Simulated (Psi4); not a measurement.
The aim was a calculation of CHO2 (SMILES O=C=[OH+]), charge +1, singlet, at a GFN2-xTB geometry with Psi4 1.11 with MN15/def2-SVP.

Psi4 was given this input:
```
memory 2 GB

molecule mol {
1 1
C    -0.00695796    0.00985104   -0.11037218
O    -0.02341240   -0.02147629    1.07634088
O     0.09771270   -0.03387449   -1.21876599
H    -0.55265466    0.38369998    1.80163397
H    -0.55265466    0.38369998    1.80163397
}

set {
  basis def2-svp
  reference rks
}

energy('mn15')
print_variables()
```

It wrote (shortened):

```
Traceback (most recent call last):
  File "psi4", line 375, in <module>
  File "<string>", line 15, in <module>
  File "site-packages/psi4/driver/molutil.py", line 285, in geometry
  File "site-packages/qcelemental/molparse/from_string.py", line 277, in from_string
  File "site-packages/qcelemental/molparse/from_arrays.py", line 97, in from_input_arrays
  File "site-packages/qcelemental/molparse/from_arrays.py", line 352, in from_arrays
  File "site-packages/qcelemental/molparse/from_arrays.py", line 612, in validate_and_fill_geometry

qcelemental.exceptions.ValidationError: Following atoms are too close: [(3, np.int64(4), np.float64(0.0))]

Printing out the relevant lines from the Psithon --> Python processed input file:
    from psi4.driver.wrapper_database import database, db, DB_RGT, DB_RXN
    from psi4.driver.wrapper_autofrag import auto_fragments
    psi4_io = core.IOManager.shared_object()
    core.set_memory_bytes(2000000000)

--> mol = geometry("""
    1 1
    C    -0.00695796    0.00985104   -0.11037218
    O    -0.02341240   -0.02147629    1.07634088
    O     0.09771270   -0.03387449   -1.21876599
    H    -0.55265466    0.38369998    1.80163397

!---------------------------------------------------------------------!
!                                                                     !
!  Following atoms are too close: [(3, np.int64(4), np.float64(0.0))] !
!                                                                     !
!---------------------------------------------------------------------!
```

Task: What went wrong, and how is it mended?

Result: The line of atom 4 was pasted twice. The program stops before any SCF cycle: `qcelemental.exceptions.ValidationError: Following atoms are too close: [(3, np.int64(4), np.float64(0.0))]`. Mend: delete the second copy.
```diff
 1 1
-C    -0.00695796    0.00985104   -0.11037218
-O    -0.02341240   -0.02147629    1.07634088
-O     0.09771270   -0.03387449   -1.21876599
-H    -0.55265466    0.38369998    1.80163397
-H    -0.55265466    0.38369998    1.80163397
+C    -0.006958    0.009851   -0.110372
+O    -0.023412   -0.021476    1.076341
+O     0.097713   -0.033874   -1.218766
+H    -0.552655    0.383700    1.801634
 }
```
The mended run converges to -188.45362 Eh.
